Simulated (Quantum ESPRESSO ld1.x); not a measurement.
Values are calculated unless marked as measured or tabulated.
Problem. The mean radii <r> (bohr) of the occupied orbitals of an atom or ion are listed with their occupations. Level of theory: Dirac Kohn-Sham, relativistic LDA (MacDonald-Vosko exchange, VWN5 correlation), spin-unpolarised, spherical densities, point nucleus (ld1.x of Quantum ESPRESSO 7.5).

| orbital | occ. | <r> |
|---|---|---|
| 1s1/2 | 2 | 0.01183 |
| 2s1/2 | 2 | 0.04866 |
| 2p1/2 | 2 | 0.03887 |
| 2p3/2 | 4 | 0.05027 |
| 3s1/2 | 2 | 0.1251 |
| 3p1/2 | 2 | 0.1167 |
| 3p3/2 | 4 | 0.1355 |
| 3d3/2 | 4 | 0.1157 |
| 3d5/2 | 6 | 0.1211 |

Name the element and its charge. Open shells, if any, fill j = l - 1/2 first.

Solution. Z = 101, mendelevium, charge +73: Md73+ in [Ar] 3d10. The 1s radius gives Z: for a bare nucleus <r> = (2 gamma + 1)/(2Z) with gamma = sqrt(1 - (Z/c)^2), 0.01164 bohr for Z = 101, and screening makes it slightly larger (0.01183 here). The occupations add up to 28, and the charge is Z minus that.

Timing: the run behind this took 0.65 s of wall time on one thread of Intel Xeon at 2.6 GHz. The host was shared with other jobs, which can slow a run.
